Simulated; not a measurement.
The argon ion Ar15+, 3 electrons, occupied as 2s1 3d2 (not the ground configuration). Method: non-relativistic Kohn-Sham, r2SCAN, spin-polarised, spherical densities, point nucleus; open shells are filled with parallel spins first; meta-GGA in the generalised Kohn-Sham scheme; computed with a radial shooting solver on a logarithmic mesh with Libxc functionals.

Unscreened Slater integrals over Kohn-Sham orbitals (eV). They are taken over the spin-up orbitals.

F0(3d,3d): 39.763
F2(3d,3d): 20.836
F4(3d,3d): 13.548
F0(3d,2s): 48.397
G2(3d,2s): 16.050
F0(2s,2s): 72.929

Derived for the open shells (J is the average intra-shell exchange parameter used in DFT+U). 3d: Racah B = F2/49 - 5 F4/441 = 0.2716 eV, C = 35 F4/441 = 1.075 eV, C/B = 3.96, F4/F2 = 0.650, J = (F2 + F4)/14 = 2.456 eV.

The calculation behind this took 0.03 s of wall time on one thread (processor not recorded).
